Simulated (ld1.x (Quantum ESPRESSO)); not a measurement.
## Pseudopotential generation for Dy: PAW, PW91, non-relativistic.

```
Element                 : dysprosium
Generator               : ld1.x (Quantum ESPRESSO) 7.5
Type                    : PAW
Functional              : PW91
Relativity              : non-relativistic
Frozen core             : [Xe]
Valence charge          : 12
Reference configuration : 4f10 5d0 6s2 6p0
Partial waves           : 6s (bound): rcut 3.55, rcutus 3.90 bohr; 6s channel at 0.15 Ry: rcut 3.55, rcutus 3.90 bohr; 6p (bound, empty): rcut 3.25, rcutus 3.80 bohr; 6p channel at 1 Ry: rcut 3.25, rcutus 3.80 bohr; 5d (bound, empty): rcut 2.20, rcutus 2.55 bohr; 5d channel at 0.35 Ry: rcut 2.20, rcutus 2.55 bohr; 4f (bound): rcut 0.60, rcutus 0.70 bohr; 4f channel at 3.75 Ry: rcut 0.60, rcutus 0.70 bohr
Local potential         : all-electron potential smoothed inside 0.70 bohr (lloc = -1)
Core correction         : Bessel-smoothed model core inside 0.40 bohr
Augmentation charge     : PSQ, radius 0.55 bohr
```

Q: Does this generation succeed?

A: No. ld1.x (Quantum ESPRESSO) 7.5 stopped with "new_paw_hamiltonian: negative rho": the spherical valence density built from the smooth waves and the augmentation charge turned negative at some radius.

The run behind this lasted 0.19 s of wall time on one thread (processor not recorded).
